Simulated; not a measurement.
Results of a calculation; reference values are marked as such.
Correlation energies from several functionals, in hartree. Species: Pb2+ [Hg]; N4+ [He] 2s1; Cn [Rn] 5f14 6d10 7s2; Ne [Ne]; Ca2+ [Ar]. Level of theory: non-relativistic Kohn-Sham, exchange-only PBE, spin-polarised, spherical densities, point nucleus (a radial shooting solver on a logarithmic mesh with Libxc functionals). Every spin shell is full or empty, so the densities are truly spherical. Functionals are evaluated on that one density, not self-consistently.

PW92: Pb2+ -8.4590; N4+ -0.21461; Cn -12.201; Ne -0.73923; Ca2+ -1.5120
PZ: Pb2+ -8.4666; N4+ -0.21381; Cn -12.219; Ne -0.73661; Ca2+ -1.5092
PBE: Pb2+ -4.9778; N4+ -0.056891; Cn -7.4168; Ne -0.34560; Ca2+ -0.73919
PBEsol: Pb2+ -5.5691; N4+ -0.073701; Cn -8.2388; Ne -0.40707; Ca2+ -0.85738
P86: Pb2+ -5.5915; N4+ -0.065680; Cn -8.2911; Ne -0.38400; Ca2+ -0.84159
PW91: Pb2+ -5.3411; N4+ -0.069467; Cn -7.9212; Ne -0.37703; Ca2+ -0.81065
r2SCAN: Pb2+ -5.0247; N4+ -0.056074; Cn -7.4727; Ne -0.34578; Ca2+ -0.73126
B95: Pb2+ -6.1930; N4+ -0.077193; Cn -9.2825; Ne -0.38677; Ca2+ -0.87833
Tao-Mo: Pb2+ -4.8691; N4+ -0.039723; Cn -7.2883; Ne -0.30986; Ca2+ -0.68506

Run times: 5 timed runs behind this needed 0.11 to 0.52 s of wall time each (median 0.18 s), on one thread (processor not recorded).
